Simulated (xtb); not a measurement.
C₂H₆OZn, triplet, at the geometry of the source list (GFN-xTB shapes and energies of metal compounds can be far from the true ones) (a higher spin typed on purpose: for a closed-shell molecule this is an excited state). Base run: GFN2-xTB run with xtb 6.7.1.

xtb was given this input:
```
$ xtb mol.xyz --gfn 2 --chrg 0 --uhf 2 --json

# file mol.xyz
10

Zn     1.01820000     0.69780000     0.89030000
C      0.34110000    -0.64110000    -0.45740000
C     -1.00680000    -0.29150000    -1.07450000
H      0.24890000    -1.57630000     0.09250000
H      1.06390000    -0.80590000    -1.25070000
H     -0.95520000     0.62120000    -1.66360000
H     -1.77450000    -0.16580000    -0.31420000
H     -1.32120000    -1.09920000    -1.73790000
O      0.92110000     1.32930000     2.50770000
H      1.46450000     1.93140000     3.00790000
```

The base run was repeated with changes; each row names its change, and settings that it needs were set with it.

```csv
change,ΔE vs base (eV),SCF cycles,dipole (D)
base,0.00,13,3.06
charge = 0; multiplicity = 5,11.91,32,3.42
charge = -1; multiplicity = 2,-7.22,11,-
charge = 1; multiplicity = 2,9.33,13,-
charge = 0; multiplicity = 7,26.08,46,5.75
charge = 2; multiplicity = 3,30.09,21,-
charge = 0; multiplicity = 1,-4.48,12,2.17
charge = 1; multiplicity = 4,14.84,21,-
```

All states are at the same geometry, so the differences are vertical. In GFN-xTB differences between charges lack an empirical shift and aren't ionisation energies, and spin states lack spin polarisation.
